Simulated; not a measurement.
# Molecular dynamics of F4HSi

Input:

```yaml
crystal:
  periodic: [false, false, false]
  atoms:
    - { symbol: Si, position_ang: [-0.002657, 0.0, 0.013743] }
    - { symbol: F, position_ang: [0.005367, 0.0, 1.93161] }
    - { symbol: F, position_ang: [1.520443, 0.0, -0.577866] }
    - { symbol: F, position_ang: [-0.767103, 1.321172, -0.569368] }
    - { symbol: F, position_ang: [-0.767103, -1.321173, -0.569368] }
    - { symbol: H, position_ang: [0.012653, 0.0, 3.082749] }
magnetization:
  spin_polarized: true
  initial_magnetization: 1
basis:
  gaussian: { orbitals: cc-pVDZ }
hamiltonian:
  xc: b3lyp
  dispersion: d4
md:
  timestep: 0.5
  n_steps: 200
  ensemble: nve
  temperature: 300.0
  initial_velocities: maxwell_boltzmann
  seed: 5834
```

Command:

```bash
$ dft run input.yaml --threads 2 --pin off --max-ram 3072MiB --backend cpu --events-out ev --progress --plain --runs-dir out
```

It starts at the highest image of a converged band. Of that band: A vibrational analysis at the climbing image gives 3 clearly imaginary modes (1249i, 73i, 73i cm⁻¹): a point of higher order. A lower path may pass nearby, or the ends, which weren't checked, may share the extra mode.

Output, in part (step lines, the closing report, with atoms numbered from 0):

```
md step     0: t =     0.00 fs  T =   300.0 K  F+E_penalty+E_count = -18764.04243042 eV  E_kin = 0.155112 eV  conserved = -18763.88731842 eV  (30 SCF iters)
md step     1: t =     0.50 fs  T =   300.3 K  F+E_penalty+E_count = -18764.04258132 eV  E_kin = 0.155258 eV  conserved = -18763.88732308 eV  (32 SCF iters)
md step     2: t =     1.00 fs  T =   301.4 K  F+E_penalty+E_count = -18764.04318062 eV  E_kin = 0.155855 eV  conserved = -18763.88732550 eV  (32 SCF iters)
md step     3: t =     1.50 fs  T =   303.4 K  F+E_penalty+E_count = -18764.04421255 eV  E_kin = 0.156886 eV  conserved = -18763.88732613 eV  (32 SCF iters)
md step     4: t =     2.00 fs  T =   306.3 K  F+E_penalty+E_count = -18764.04569089 eV  E_kin = 0.158365 eV  conserved = -18763.88732548 eV  (32 SCF iters)
md step     5: t =     2.50 fs  T =   310.1 K  F+E_penalty+E_count = -18764.04765136 eV  E_kin = 0.160327 eV  conserved = -18763.88732413 eV  (32 SCF iters)
md step     6: t =     3.00 fs  T =   314.9 K  F+E_penalty+E_count = -18764.05014311 eV  E_kin = 0.162820 eV  conserved = -18763.88732279 eV  (32 SCF iters)
md step     7: t =     3.50 fs  T =   320.9 K  F+E_penalty+E_count = -18764.05321824 eV  E_kin = 0.165896 eV  conserved = -18763.88732229 eV  (33 SCF iters)
[... lines left out ...]
Total energy: -18764.72407816 eV, -689.5908906854 hartree
Atom 0 at    -0.207639    -0.128087    -0.494799 Å, force     0.525815     0.544470     0.529057 eV/Å
Atom 1 at     0.452279     0.295527     4.084088 Å, force     0.878965    -1.013811    -0.514092 eV/Å
Atom 2 at     1.443242    -0.032212    -0.581446 Å, force    -0.580103    -0.180642    -0.118556 eV/Å
Atom 3 at    -0.824647     1.232520    -1.141186 Å, force     0.018922     0.398330     0.015766 eV/Å
Atom 4 at    -0.831618    -1.286348    -1.431825 Å, force     0.029673    -0.753594    -0.388291 eV/Å
Atom 5 at     1.056256    -0.379589     3.782873 Å, force    -0.873272     1.005247     0.476116 eV/Å
Dipole moment:     0.172853    -0.337618     0.157148 e Å
```

The steps, from the saved trajectory:

```
time (fs)  T (K)  potential energy less start (eV)  conserved less start (meV/atom)
        0    300                             0.000                             0.00
        3    315                            -0.008                             0.00
        6    368                            -0.035                            -0.01
        9    438                            -0.071                             0.00
       12    594                            -0.152                            -0.02
       15    760                            -0.238                             0.00
       18   1004                            -0.365                            -0.06
       21   1194                            -0.462                            -0.01
       24   1369                            -0.553                            -0.01
       27   1553                            -0.648                            -0.08
       30   1665                            -0.706                            -0.03
       33   1736                            -0.742                             0.01
       36   1846                            -0.800                            -0.07
       39   1891                            -0.823                            -0.07
       42   1878                            -0.816                             0.02
       45   1912                            -0.834                            -0.03
       48   1925                            -0.841                            -0.08
       51   1898                            -0.826                            -0.01
       54   1886                            -0.820                             0.02
       57   1885                            -0.820                            -0.05
       60   1852                            -0.803                            -0.06
       63   1788                            -0.769                             0.02
       66   1754                            -0.752                             0.00
       69   1749                            -0.750                            -0.08
       72   1708                            -0.728                            -0.04
       75   1661                            -0.704                             0.02
       78   1660                            -0.704                            -0.05
       81   1656                            -0.701                            -0.08
       84   1626                            -0.685                             0.01
       87   1635                            -0.690                             0.02
       90   1669                            -0.708                            -0.06
       93   1668                            -0.708                            -0.05
       96   1641                            -0.693                             0.03
       99   1634                            -0.690                            -0.01
```

All steps were run. The conserved energy stayed within 0.083 meV per atom of its start (net change 0.025 meV per atom), so the integration is sound. The kinetic energy rose, since the run started high on the potential surface and went downhill. It ends in pieces (F3Si + FH), so much of that is their flight and rotation, not heat. A run of 0.1 ps of so small a system gives no equilibrium averages.

Between its relaxed ends the band would form F2–H6 and break Si1–F2. These pairs go: F2–H6 1.15 → 0.95 Å, Si1–F2 1.92 → 4.65 Å. In the last frame they stand as after the step (other bonds may differ from the relaxed reactants and products). It ends as F3Si + FH. Pairs count as bonded within 1.25 times the sum of covalent radii (0.12 Å more for H–H).

Last frame:

```xyz
6
Properties=species:S:1:pos:R:3
Si -0.208 -0.128 -0.495
F 0.452 0.295 4.084
F 1.443 -0.032 -0.581
F -0.825 1.232 -1.141
F -0.832 -1.286 -1.432
H 1.056 -0.380 3.783
```

Time of the run: 4.4 min on 2 threads of Intel(R) Xeon(R) 6975P-C (Granite Rapids) (shared host), peak memory 0.26 GiB.
